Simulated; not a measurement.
Computed with an electronic-structure code on PBE0-D4/def2-TZVP structures; ΔE is electronic, products minus reactants. CBS: MP2 limit from def2 TZ/QZ plus the TZ coupled-cluster correction, frozen cores. This one scheme is used for every species. Functionals use def2-TZVPP. B3LYP here is the variant with VWN-RPA as its local correlation; programs differ in this. def2 core potentials past Kr. For In outer-core shells are correlated without core-valence functions, which leaves a few kJ/mol of doubt a bond.

Consider the formal exchange of groups at the In–Si bond: `[CH3][In]([SiH3])[Cl]` + `N#CC1CC1` → `[CH3][In]([Cl])[C]#N` + `[SiH3]C1CC1`.

`[CH3][In]([SiH3])[Cl]`:

```xyz
10

C    -0.789   -2.039    0.274
In   -0.518    0.019   -0.250
Si    1.278    1.828    0.028
Cl   -2.411    0.834   -1.411
H    -0.700   -2.167    1.354
H    -0.025   -2.651   -0.209
H    -1.777   -2.361   -0.054
H     0.817    3.126   -0.526
H     2.522    1.412   -0.676
H     1.604    2.001    1.470
```

`N#CC1CC1`:

Cartesian coordinates in Å:
```
N 0.701 2.689 0.312
C 0.661 1.564 0.072
C 0.599 0.165 -0.221
C -0.147 -0.748 0.720
C -0.724 -0.443 -0.616
H 1.491 -0.228 -0.696
H 0.287 -1.725 0.889
H -0.601 -0.290 1.588
H -1.574 0.224 -0.665
H -0.694 -1.206 -1.383
```

`[CH3][In]([Cl])[C]#N`:

```xyz
8

C    -0.263    0.029    1.488
In    0.495   -0.106   -0.488
Cl    2.720   -0.607   -0.914
C    -0.568    0.175   -2.298
N    -1.195    0.339   -3.253
H    -0.547    1.062    1.691
H     0.503   -0.288    2.192
H    -1.145   -0.604    1.582
```

`[SiH3]C1CC1`:

Cartesian coordinates in Å:
```
Si -0.133 -0.500 1.584
C 0.458 -0.361 -0.166
C 0.449 0.979 -0.858
C -0.526 -0.069 -1.271
H -0.628 -1.870 1.888
H 0.948 -0.173 2.554
H -1.252 0.465 1.775
H 1.279 -1.016 -0.444
H 0.075 1.836 -0.310
H 1.271 1.203 -1.526
H -1.568 0.071 -1.005
H -0.373 -0.564 -2.222
```

```json
{"level": "B3LYP-D4", "ΔE (kJ/mol)": "7.2"}
{"level": "r2SCANh-D4", "ΔE (kJ/mol)": "9.3"}
```

(1) What does CCSD(T)/CBS give? (An estimate is asked.)

Largest T1 diagnostic among the species: 0.013.

## Answers

(1) Computed: -7.0 kJ/mol. The listed levels differ from it by 14.2, 16.3 kJ/mol.

Leaving LDA and LC-ωPBE aside and taking each functional with its dispersion term where it has one, the values, not all of them listed here, spread over 24.7 kJ/mol, from ωB97M-V to PBE-D4. LDA lies +9.4 kJ/mol from PBE without D4. From BLYP to BHLYP (50 % exact exchange), in def2-TZVPP and without D4, ΔE moves by −11.5 kJ/mol. At CCSD(T), def2-SVP lies +6.3 kJ/mol from the extrapolated value and def2-TZVPP −3.2 kJ/mol.

CCSD(T)/CBS has its own doubt, a few kJ/mol and more with outer-core shells, so smaller differences from it don't rank the levels.

Wall times of runs on species here (8 to 12 atoms): PBE-D4/def2-TZVPP single point (4 runs), 1.4 to 3.5 s each on 2 to 4 threads; LC-wPBE/def2-TZVPP single point (3 runs), 1.4 to 5 s each on 2 to 4 threads; B3LYP-D4/def2-TZVPP single point (4 runs), 2.3 to 8 s each on 2 to 4 threads; B97M-V/def2-TZVPP single point (4 runs), 5.5 to 12 s each on 2 to 4 threads; PBE0-D4/def2-TZVP relaxation (4 runs), 11 to 21 s each on 2 to 4 threads, plus one NVIDIA H100 GPU for one of the runs; PBE0-D4/def2-TZVP vibrational analysis (4 runs), 76 s to 3.2 min each on 2 to 4 threads, plus one NVIDIA H100 GPU for one of the runs. They ran on various AMD EPYC and Arm Neoverse processors (where recorded). Some hosts and some GPUs were shared with other jobs. The program was a development build.
